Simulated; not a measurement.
Values are calculated unless marked as measured or tabulated.
Species: the neptunium ion Np35+. Configuration: [Kr] 4d10 4f12. Code: a radial shooting solver on a logarithmic mesh with Libxc functionals. Model: Dirac Kohn-Sham, BLYP, spin-unpolarised, spherical densities, finite nucleus; open shells fill j = l - 1/2 first; Fermi nuclear charge, rms radius 5.7436 fm.

Radial electron density D(r) = 4 pi r^2 rho(r):

r (bohr)   D(r) (e/bohr)
0.0007903          17.77
0.0009054          21.30
0.001029           25.17
0.00117            29.64
0.001329           34.77
0.001511           40.61
0.001717           47.21
0.001952           54.57
0.002236           63.24
0.002541           72.13
0.002888           81.63
0.003283           91.58
0.003731           101.7
0.00424            111.7
0.004819           121.2
0.005521           130.2
0.006275           137.1
0.007132           142.0
0.008106           144.5
0.009213           144.6
0.01047            142.2
0.0119             138.1
0.01363            132.8
0.0155             128.5
0.01761            126.5
0.02002            128.1
0.02275            134.1
0.02586            144.3
0.02939            157.0
0.03367            169.9
0.03827            177.9
0.04349            179.1
0.04943            172.7
0.05618            161.3
0.06386            149.9
0.07258            144.4
0.08315            148.4
0.0945             159.6
0.1074             170.4
0.1221             172.1
0.1387             159.9
0.1577             137.5
0.1792             115.3
0.2053             103.5
0.2334             106.0
0.2652             114.1
0.3015             116.1
0.3426             104.7
0.3894             81.36
0.4426             53.72
0.5071             28.60
0.5763             13.06
0.655              4.884
0.7444             1.471
0.8461            0.3500
0.9616           0.06444
1.093           0.008878
1.252          0.0007251

D(r) has 4 maxima, at r = 0.00864, 0.0415, 0.116, 0.290 bohr, and minima at 0.0179, 0.0737, 0.212 bohr, inside which lie 2.08, 10.93, 30.53 electrons.

Timing: the run behind this took 0.13 s of wall time on one thread (processor not recorded).
